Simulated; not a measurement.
Relaxation of FH8NOSi2 (13 atoms, charge 0, multiplicity 1), to a largest force component of 0.03 eV/Å in at most 50 steps.

Method: RKS B3LYP-D4/6-31G*.

```xyz
13
Properties=species:S:1:pos:R:3:forces:R:3
Si 0.410 -0.104 0.037 0.36 0.04 -0.70
F -0.021 -0.348 1.572 -0.28 -0.06 0.64
H 1.878 -0.333 0.022 0.02 0.00 0.01
H 0.062 1.293 -0.292 -0.01 0.00 0.00
N -0.218 -1.198 -1.116 -0.08 -0.01 -0.04
H 0.219 -2.092 -1.293 0.01 0.01 0.00
H -1.177 -1.160 -1.438 0.10 0.02 0.04
O -2.435 0.156 0.458 0.09 0.11 0.74
Si -3.638 -0.993 0.309 0.01 -0.01 0.01
H -3.290 -2.264 1.004 -0.01 0.01 -0.01
H -4.946 -0.517 0.840 0.01 0.00 -0.01
H -3.766 -1.243 -1.150 0.00 0.00 0.03
H -2.043 0.242 1.359 -0.22 -0.12 -0.71
```

Problem. Where does it end, and by what steps?

Solution. The run ended unconverged. The force dipped under the threshold on the way, but the program's further checks kept it going. After 49 steps the energy has fallen by 0.117 eV; H13 moved furthest, 1.62 Å.

```json
{"step": "0", "energy less start (eV)": "0.0000", "largest force component (eV/Å)": "0.744", "accepted": "yes"}
{"step": "2", "energy less start (eV)": "-0.0529", "largest force component (eV/Å)": "0.457", "accepted": "yes"}
{"step": "4", "energy less start (eV)": "-0.0770", "largest force component (eV/Å)": "0.155", "accepted": "yes"}
{"step": "6", "energy less start (eV)": "-0.0837", "largest force component (eV/Å)": "0.105", "accepted": "yes"}
{"step": "8", "energy less start (eV)": "-0.0872", "largest force component (eV/Å)": "0.089", "accepted": "yes"}
{"step": "10", "energy less start (eV)": "-0.0905", "largest force component (eV/Å)": "0.099", "accepted": "yes"}
{"step": "12", "energy less start (eV)": "-0.0940", "largest force component (eV/Å)": "0.131", "accepted": "yes"}
{"step": "14", "energy less start (eV)": "-0.0967", "largest force component (eV/Å)": "0.068", "accepted": "yes"}
{"step": "16", "energy less start (eV)": "-0.0988", "largest force component (eV/Å)": "0.054", "accepted": "yes"}
{"step": "18", "energy less start (eV)": "-0.0994", "largest force component (eV/Å)": "0.032", "accepted": "yes"}
{"step": "20", "energy less start (eV)": "-0.0997", "largest force component (eV/Å)": "0.040", "accepted": "yes"}
{"step": "22", "energy less start (eV)": "-0.1002", "largest force component (eV/Å)": "0.101", "accepted": "yes"}
{"step": "24", "energy less start (eV)": "-0.1011", "largest force component (eV/Å)": "0.141", "accepted": "yes"}
{"step": "26", "energy less start (eV)": "-0.1027", "largest force component (eV/Å)": "0.118", "accepted": "yes"}
{"step": "28", "energy less start (eV)": "-0.1042", "largest force component (eV/Å)": "0.122", "accepted": "yes"}
{"step": "30", "energy less start (eV)": "-0.1055", "largest force component (eV/Å)": "0.033", "accepted": "yes"}
{"step": "32", "energy less start (eV)": "-0.1046", "largest force component (eV/Å)": "0.251", "accepted": "no"}
{"step": "34", "energy less start (eV)": "-0.1079", "largest force component (eV/Å)": "0.019", "accepted": "yes"}
{"step": "36", "energy less start (eV)": "-0.1080", "largest force component (eV/Å)": "0.275", "accepted": "no"}
{"step": "38", "energy less start (eV)": "-0.1110", "largest force component (eV/Å)": "0.104", "accepted": "yes"}
{"step": "40", "energy less start (eV)": "-0.1125", "largest force component (eV/Å)": "0.122", "accepted": "yes"}
{"step": "42", "energy less start (eV)": "-0.1138", "largest force component (eV/Å)": "0.148", "accepted": "yes"}
{"step": "44", "energy less start (eV)": "-0.1153", "largest force component (eV/Å)": "0.138", "accepted": "yes"}
{"step": "46", "energy less start (eV)": "-0.1161", "largest force component (eV/Å)": "0.123", "accepted": "yes"}
{"step": "48", "energy less start (eV)": "-0.1168", "largest force component (eV/Å)": "0.089", "accepted": "yes"}
{"step": "49", "energy less start (eV)": "-0.1171", "largest force component (eV/Å)": "0.071", "accepted": "yes"}
```

```xyz
13
Properties=species:S:1:pos:R:3
Si 0.506 0.092 0.119
F -0.144 -0.600 1.463
H 1.958 0.238 0.379
H -0.196 1.387 -0.023
N 0.317 -0.864 -1.283
H 0.977 -1.608 -1.478
H -0.626 -1.118 -1.561
O -2.420 -1.272 0.026
Si -4.015 -0.961 0.407
H -4.578 -1.980 1.341
H -4.200 0.381 1.033
H -4.759 -1.014 -0.875
H -1.786 -1.242 0.764
```

The run took 3.5 min on 2 threads of Arm Neoverse V1, with other jobs on the host, peak memory 0.23 GiB.
